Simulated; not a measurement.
Geometry optimisation, DFT PBE-D3(BJ), scalar-relativistic, plane waves, PAW.

Input file:

```yaml
accuracy: low
crystal:
  lattice:
    - [7.465022, 0.0, 0.0]
    - [0.0, 7.465022, 0.0]
    - [0.0, 0.0, 7.465022]
  atoms:
    - { symbol: S, position: [0.7695739, 0.3478989, 1.0075048] }
    - { symbol: O, position: [0.7699408, 0.5095127, 0.8934304] }
    - { symbol: O, position: [0.7719345, 0.168591, 0.9239871] }
    - { symbol: S, position: [0.3388575, 0.6483189, 0.5913455] }
    - { symbol: O, position: [0.5121887, 0.6783275, 0.5008583] }
    - { symbol: O, position: [0.3343624, 0.5606191, 0.7686042] }
    - { symbol: S, position: [0.8481647, 0.3808383, 0.5459104] }
    - { symbol: O, position: [0.9154445, 0.5629362, 0.5078853] }
    - { symbol: O, position: [0.7676361, 0.2734365, 0.4006102] }
    - { symbol: S, position: [0.4708054, 0.9890551, 0.0975559] }
    - { symbol: O, position: [0.5182529, 0.8157406, 0.0148339] }
    - { symbol: O, position: [0.3612975, 0.9926909, 0.2622584] }
    - { symbol: H, position: [0.4744943, 0.2642445, 0.4905172] }
    - { symbol: H, position: [0.4194623, 0.1868802, 0.4633572] }
    - { symbol: H, position: [0.7322706, 0.8901651, 0.3779374] }
    - { symbol: H, position: [0.7528226, 0.9140668, 0.2843546] }
    - { symbol: H, position: [0.9353818, 0.8163104, 0.9305896] }
    - { symbol: H, position: [0.9308124, 0.8353521, 0.8338014] }
    - { symbol: H, position: [0.0226192, 0.5358784, 0.0390279] }
    - { symbol: H, position: [0.0995144, 0.5617795, 0.0953102] }
basis:
  ecutwfc: 420.0
kpoints:
  mp_grid: { grid: [1, 1, 1] }
hamiltonian:
  xc: pbe
  dispersion: d3bj
scf:
  occupations: { method: fermi_dirac, width: 0.05 }
  lower_state_search: "off"
relax:
  f_tol: 0.3
  max_steps: 15
  adjacent_minimum: "off"
```

Launched with:

```bash
$ dft run input.yaml --threads 1 --pin off --max-ram 3072MiB --backend cpu --events-out ev --progress --plain --runs-dir out
```

Question: Where does it end, and by what steps?

Answer: It did not converge within its limit. Limits of this set-up: coarse k mesh, low accuracy level. After 14 steps the energy has fallen by 1.016 eV; S1 moved furthest, 0.95 Å.

```json
{"step": "0", "energy less start (eV)": "0.0000", "largest force component (eV/Å)": "1.206", "accepted": "yes"}
{"step": "1", "energy less start (eV)": "-0.3861", "largest force component (eV/Å)": "1.034", "accepted": "yes"}
{"step": "2", "energy less start (eV)": "-0.5763", "largest force component (eV/Å)": "0.914", "accepted": "yes"}
{"step": "3", "energy less start (eV)": "-0.7039", "largest force component (eV/Å)": "0.826", "accepted": "yes"}
{"step": "4", "energy less start (eV)": "-0.7824", "largest force component (eV/Å)": "0.662", "accepted": "yes"}
{"step": "5", "energy less start (eV)": "-0.7589", "largest force component (eV/Å)": "1.844", "accepted": "no"}
{"step": "6", "energy less start (eV)": "-0.8152", "largest force component (eV/Å)": "0.559", "accepted": "yes"}
{"step": "7", "energy less start (eV)": "-0.8410", "largest force component (eV/Å)": "0.797", "accepted": "yes"}
{"step": "8", "energy less start (eV)": "-0.8852", "largest force component (eV/Å)": "0.553", "accepted": "yes"}
{"step": "9", "energy less start (eV)": "-0.8923", "largest force component (eV/Å)": "1.525", "accepted": "yes"}
{"step": "10", "energy less start (eV)": "-0.9288", "largest force component (eV/Å)": "0.961", "accepted": "yes"}
{"step": "11", "energy less start (eV)": "-0.9724", "largest force component (eV/Å)": "0.503", "accepted": "yes"}
{"step": "12", "energy less start (eV)": "-0.9981", "largest force component (eV/Å)": "0.600", "accepted": "yes"}
{"step": "13", "energy less start (eV)": "-1.0162", "largest force component (eV/Å)": "0.602", "accepted": "yes"}
{"step": "14", "energy less start (eV)": "-0.9895", "largest force component (eV/Å)": "1.238", "accepted": "no"}
```

```xyz
20
Lattice="7.4650 0.0000 0.0000 0.0000 7.4650 0.0000 0.0000 0.0000 7.4650" Properties=species:S:1:pos:R:3
S 4.972 3.137 7.412
O 5.813 3.931 6.523
O 5.031 1.677 7.273
S 2.754 4.819 4.763
O 3.912 4.847 3.881
O 2.639 3.687 5.679
S 6.858 2.788 3.859
O 7.620 3.981 3.485
O 5.784 2.369 2.966
S 2.694 7.343 0.513
O 3.345 6.233 -0.179
O 2.156 7.074 1.846
H 3.135 1.445 4.325
H 2.783 0.952 3.879
H 5.592 6.430 2.370
H 5.901 6.956 1.932
H 7.337 6.486 6.851
H 7.446 6.777 6.158
H 1.037 3.987 0.307
H 0.874 4.158 1.030
```

Time of the run: 38 s on 1 thread of Arm Neoverse V1 (shared host), peak memory 0.39 GiB.
